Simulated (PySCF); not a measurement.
C3H7O2 (SMILES COC[CH]O), doublet, at a GFN2-xTB geometry; HF/6-31G, IEF-PCM(chloroform) in PySCF.

The PySCF input:
```python
from pyscf import gto, scf, solvent

mol = gto.Mole()
mol.atom = '''
    C     1.944618    0.869357    0.191479
    O     0.588760    0.527795    0.289118
    C     0.159875   -0.359753   -0.723513
    C    -1.289588   -0.630261   -0.521049
    O    -1.823130   -0.489363    0.724767
    H     2.159686    1.374804   -0.757653
    H     2.156006    1.544467    1.018394
    H     2.584506   -0.018608    0.270551
    H     0.767828   -1.291058   -0.675170
    H     0.330728    0.076037   -1.722978
    H    -1.820059   -1.307257   -1.163252
    H    -1.193155    0.038104    1.237526
'''
mol.basis = '6-31g'
mol.charge = 0
mol.spin = 1
mol.verbose = 4
mol.build()

mf = scf.UHF(mol)
mf = mf.PCM()
mf.with_solvent.method = 'IEF-PCM'
mf.with_solvent.eps = 4.7113
mf.kernel()
```

Output, abridged:

```
PySCF version 2.14.0

[INPUT] verbose = 4
[INPUT] num. atoms = 12
[INPUT] num. electrons = 41
[INPUT] charge = 0
[INPUT] spin (= nelec alpha-beta = 2S) = 1
[INPUT] symmetry False subgroup None
[INPUT] Mole.unit = angstrom
[INPUT] Symbol           X                Y                Z      unit          X                Y                Z       unit  Magmom
[INPUT]  1 C      1.944618000000   0.869357000000   0.191479000000 AA    3.674795436899   1.642846634474   0.361842868606 Bohr   0.0
[INPUT]  2 O      0.588760000000   0.527795000000   0.289118000000 AA    1.112595153099   0.997387999915   0.546353837682 Bohr   0.0
[INPUT]  3 C      0.159875000000  -0.359753000000  -0.723513000000 AA    0.302119964165  -0.679834642491  -1.367241417562 Bohr   0.0
[INPUT]  4 C     -1.289588000000  -0.630261000000  -0.521049000000 AA   -2.436968133526  -1.191020676995  -0.984639907479 Bohr   0.0
[INPUT]  5 O     -1.823130000000  -0.489363000000   0.724767000000 AA   -3.445216389478  -0.924762045496   1.369611134123 Bohr   0.0
[INPUT]  6 H      2.159686000000   1.374804000000  -0.757653000000 AA    4.081215055057   2.598003034957  -1.431756667455 Bohr   0.0
[INPUT]  7 H      2.156006000000   1.544467000000   1.018394000000 AA    4.074260862919   2.918619638429   1.924485746900 Bohr   0.0
[INPUT]  8 H      2.584506000000  -0.018608000000   0.270551000000 AA    4.884008507295  -0.035164023726   0.511267292727 Bohr   0.0
[INPUT]  9 H      0.767828000000  -1.291058000000  -0.675170000000 AA    1.450984630773  -2.439746030929  -1.275886387523 Bohr   0.0
[INPUT] 10 H      0.330728000000   0.076037000000  -1.722978000000 AA    0.624985341725   0.143689105334  -3.255956538651 Bohr   0.0
[INPUT] 11 H     -1.820059000000  -1.307257000000  -1.163252000000 AA   -3.439413040550  -2.470357704421  -2.198227693853 Bohr   0.0
[INPUT] 12 H     -1.193155000000   0.038104000000   1.237526000000 AA   -2.254736174155   0.072006124250   2.338585212029 Bohr   0.0

nuclear repulsion = 184.977953913883
number of shells = 39
number of NR pGTOs = 138
number of NR cGTOs = 59
basis = 6-31g
ecp = {}

******** <class 'pyscf.solvent._attach_solvent.PCMUHF'> ********
method = PCMUHF
initial guess = minao
damping factor = 0
level_shift factor = 0
DIIS = <class 'pyscf.scf.diis.CDIIS'>
diis_start_cycle = 1
diis_space = 8
diis_damp = 0
SCF conv_tol = 1e-09
SCF conv_tol_grad = None
SCF max_cycles = 50
direct_scf = True
direct_scf_tol = 1e-13
number electrons alpha = 21  beta = 20
******** <class 'pyscf.solvent.pcm.PCM'> (In testing) ********

WARN: PCM is an experimental feature. It is still in testing.
Features and APIs may be changed in the future.

lebedev_order = 29 (302 grids per sphere)
eps = 4.7113
frozen = False
Set gradient conv threshold to 3.16228e-05
PCM E_diel = -0.000288555963059195
Solvent Energy = -0.000288555963059195
init E= -268.051558633581

PCM E_diel = -0.0125813802353392
Solvent Energy = -0.0125813802353392
cycle= 1 E= -267.116607187201  delta_E= 0.935  |g|= 0.413  |ddm|= 2.19
PCM E_diel = -0.00841680640127307
Solvent Energy = -0.00841680640127307
cycle= 2 E= -267.194969469192  delta_E= -0.0784  |g|= 0.223  |ddm|= 0.518
PCM E_diel = -0.00970538568457206
Solvent Energy = -0.00970538568457206
cycle= 3 E= -267.215793159333  delta_E= -0.0208  |g|= 0.0472  |ddm|= 0.185
PCM E_diel = -0.00942607191613827
Solvent Energy = -0.00942607191613827
cycle= 4 E= -267.217851955563  delta_E= -0.00206  |g|= 0.0152  |ddm|= 0.0807
PCM E_diel = -0.00947738706688603
Solvent Energy = -0.00947738706688603
cycle= 5 E= -267.218153888451  delta_E= -0.000302  |g|= 0.00797  |ddm|= 0.0292
PCM E_diel = -0.00946695338677323
Solvent Energy = -0.00946695338677323
cycle= 6 E= -267.218279930533  delta_E= -0.000126  |g|= 0.00293  |ddm|= 0.0245
PCM E_diel = -0.00946227936659069
Solvent Energy = -0.00946227936659069
cycle= 7 E= -267.21829759436  delta_E= -1.77e-05  |g|= 0.000994  |ddm|= 0.00953
PCM E_diel = -0.00946430983440623
Solvent Energy = -0.00946430983440623
cycle= 8 E= -267.218299179436  delta_E= -1.59e-06  |g|= 0.000428  |ddm|= 0.00255
PCM E_diel = -0.00946492093671484
Solvent Energy = -0.00946492093671484
cycle= 9 E= -267.218299453493  delta_E= -2.74e-07  |g|= 0.000187  |ddm|= 0.00109
PCM E_diel = -0.0094655242092741
Solvent Energy = -0.0094655242092741
cycle= 10 E= -267.21829950494  delta_E= -5.14e-08  |g|= 9.47e-05  |ddm|= 0.000429
PCM E_diel = -0.00946569117335061
Solvent Energy = -0.00946569117335061
cycle= 11 E= -267.218299517449  delta_E= -1.25e-08  |g|= 3.95e-05  |ddm|= 0.000204
PCM E_diel = -0.00946563355650822
Solvent Energy = -0.00946563355650822
cycle= 12 E= -267.218299520563  delta_E= -3.11e-09  |g|= 1.19e-05  |ddm|= 0.000127
PCM E_diel = -0.00946559909703159
Solvent Energy = -0.00946559909703159
cycle= 13 E= -267.218299520829  delta_E= -2.66e-10  |g|= 5.06e-06  |ddm|= 3.81e-05
PCM E_diel = -0.00946558787417912
Solvent Energy = -0.00946558787417912
Extra cycle  E= -267.218299520859  delta_E= -3e-11  |g|= 3.22e-06  |ddm|= 8.68e-06
converged SCF energy = -267.218299520859  <S^2> = 0.76205947  2S+1 = 2.0120233
```
